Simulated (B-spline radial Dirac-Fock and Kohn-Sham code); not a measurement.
Ionisation of each subshell: Fe⁵⁺

System: iron as Fe⁵⁺, configuration [Ar] 3d3, inside a Watson sphere of charge -5 and radius 1.8 Å (a model of the Madelung potential; inside it an electron's potential energy is raised by 40.0 eV); nuclear rms radius 3.7377 fm (A = 56).

Calculated with a radial B-spline solver, using relaxed Dirac-Fock hole states (ΔSCF) with Breit and QED corrections and a finite nucleus. Correlation energy is missing from these numbers. Energies are counted from the vacuum level.

All terms are in eV, carry their sign (relaxation lowers the binding energy) and add up to the binding energy; ⟨r⟩ is the mean radius of the orbital in the initial state.

```tsv
subshell	−ε (Koopmans)	relaxation	Gaunt	retardation	QED	binding energy	⟨r⟩ (bohr)
K	7226.4	-35.74	-8.30	0.51	-3.59	7179.2	0.058
L1	932.9	-12.85	-0.52	0.01	-0.36	919.2	0.265
L2	806.8	-14.46	-0.98	0.10	0.05	791.5	0.233
L3	794.2	-14.25	-0.67	0.11	0.02	779.4	0.236
M1	158.2	-2.08	-0.06	0.00	-0.06	156.0	0.783
M2	117.2	-2.03	-0.11	0.01	0.01	115.0	0.809
M3	115.4	-1.98	-0.07	0.01	0.00	113.3	0.817
M4,5	58.26	-1.78	0.01	0.00	0.00	56.49	0.864
```

For the deepest level, K (1s), the Breit terms make up -0.108 % of the binding energy, QED -0.050 % and orbital relaxation -0.498 %.

Spin-orbit splittings: 2p 12.18 eV, 3p 1.70 eV.
